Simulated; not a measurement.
Species: C₄H₄N, net charge -1, singlet state. It need not be the lowest isomer of its formula. Whether it binds its extra electron was not tested at this geometry. 
Coordinates optimised at B3LYP-D3(BJ)/def2-TZVP:
```xyz
9

C     -1.8077    -0.1254     0.0578
C     -0.6433    -1.0947     0.0353
C      0.6697    -0.8191    -0.0093
C      1.1118     0.5081    -0.0416
N      1.6204     1.5647    -0.0723
H     -1.4542     0.9073     0.0324
H     -2.4805    -0.2774    -0.7984
H     -2.4261    -0.2527     0.9581
H     -0.9652    -2.1432     0.0601
```
Charge -1, spin multiplicity 1.

Total electronic energies in hartree. Cores are frozen in the correlated levels unless marked. Spin-orbit coupling is left out. No relativistic terms. Basis-set limits of correlation are two-point, X^-3; Hartree-Fock from the larger set. The bracket is a focal-point correction in the basis named.

The Hartree-Fock reference is unstable (checked in the largest basis), which strains HF and MP2. 

```csv
level,program,energy (Eh)
PBE-D4/def2-TZVPD,unnamed code + dftd4,-209.36213
revPBE/def2-TZVPD,unnamed code,-209.56773
PBE0-D4/def2-TZVP,unnamed code + dftd4,-209.36463
PBE0-D4/def2-TZVPD,unnamed code + dftd4,-209.36745
BHLYP-D3(BJ)/def2-TZVPD,unnamed code + dftd3,-209.49266
BHLYP/def2-TZVPD,unnamed code,-209.48421
B2GP-PLYP/def2-TZVPD,unnamed code,-209.39458
MP2/6-31G*,unnamed code,-208.83788
MP2/cc-pVDZ,unnamed code,-208.88162
MP2/cc-pVTZ,unnamed code,-209.09437
SCS-MP2/cc-pVTZ,unnamed code,-209.08244
SCS-MP2/cc-pwCVTZ,unnamed code,-209.09729
CCSD(T)/6-31G*,unnamed code,-208.89780
CCSD(T)/cc-pVDZ,unnamed code,-208.94480
"RI-MP2/CBS(aug-cc-pVTZ,aug-cc-pVQZ)+[CCSD(T)-MP2]/aug-cc-pVTZ",unnamed code,-209.2729
```

Totals of different functionals don't rank their quality; only differences between species are comparable.
